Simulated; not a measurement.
Species: Lr2.5+. Configuration: [Rn] 5f14 7s(up 0.5, down 0) (fractional occupations, a model configuration).

All-electron calculation, scalar-relativistic Kohn-Sham, BLYP, spin-polarised, spherical densities, point nucleus. Program: a radial shooting solver on a logarithmic mesh with Libxc functionals.

Energy parts (Ry):
| part | energy |
|---|---|
| total | -75099.2927 |
| kinetic | 94107.8874 |
| electron-nucleus | -195323.8288 |
| Hartree | 27283.9568 |
| exchange-correlation | -1167.3081 |

Orbitals (lengths in bohr, moments of r in powers of bohr):
| orbital | occ. | eigenvalue (Ry) | <r^4> | <1/r> |
|---|---|---|---|---|
| 1s up | 1 | -11347.01 | 1.031e-07 | 154.8 |
| 1s down | 1 | -11347.01 | 1.031e-07 | 154.8 |
| 2s up | 1 | -2221.398 | 0.00001329 | 36.47 |
| 2s down | 1 | -2221.398 | 0.00001329 | 36.47 |
| 2p up | 3 | -1752.972 | 0.00001403 | 27.99 |
| 2p down | 3 | -1752.972 | 0.00001403 | 27.99 |
| 3s up | 1 | -581.2789 | 0.0004691 | 13.22 |
| 3s down | 1 | -581.2787 | 0.0004691 | 13.22 |
| 3p up | 3 | -454.6856 | 0.0006259 | 10.90 |
| 3p down | 3 | -454.6854 | 0.0006259 | 10.90 |
| 3d up | 5 | -365.1488 | 0.0004930 | 9.952 |
| 3d down | 5 | -365.1486 | 0.0004930 | 9.952 |
| 4s up | 1 | -158.5174 | 0.008991 | 5.788 |
| 4s down | 1 | -158.5171 | 0.008991 | 5.788 |
| 4p up | 3 | -117.4645 | 0.01351 | 4.888 |
| 4p down | 3 | -117.4641 | 0.01351 | 4.888 |
| 4d up | 5 | -83.34135 | 0.01651 | 4.401 |
| 4d down | 5 | -83.34093 | 0.01651 | 4.401 |
| 4f up | 7 | -49.50296 | 0.01620 | 4.059 |
| 4f down | 7 | -49.50259 | 0.01620 | 4.059 |
| 5s up | 1 | -38.27261 | 0.1417 | 2.696 |
| 5s down | 1 | -38.27223 | 0.1417 | 2.696 |
| 5p up | 3 | -25.00193 | 0.2481 | 2.260 |
| 5p down | 3 | -25.00152 | 0.2481 | 2.260 |
| 5d up | 5 | -13.14537 | 0.4693 | 1.903 |
| 5d down | 5 | -13.14464 | 0.4693 | 1.903 |
| 6s up | 1 | -6.76398 | 3.357 | 1.142 |
| 6s down | 1 | -6.76152 | 3.349 | 1.142 |
| 6p up | 3 | -3.71646 | 9.511 | 0.8644 |
| 6p down | 3 | -3.70988 | 9.429 | 0.8659 |
| 5f up | 7 | -2.39408 | 2.891 | 1.349 |
| 5f down | 7 | -2.39180 | 2.861 | 1.350 |
| 7s up | 0.5 | -1.63525 | 123.6 | 0.4331 |
| 7s down | 0 | -1.61424 | 125.0 | 0.4320 |

The highest occupied level is 7s up at -22.249 eV. The density falls to 0.001 e/bohr^3 at r = 3.66 bohr. Summed over all electrons, <r^2> = 51.50 bohr^2, which gives a Langevin (diamagnetic) susceptibility term of -40.8 x 10^-6 cm^3/mol. Spin moment in Bohr magnetons: 0.5.

The run behind this took 0.33 s of wall time on one thread (processor not recorded).
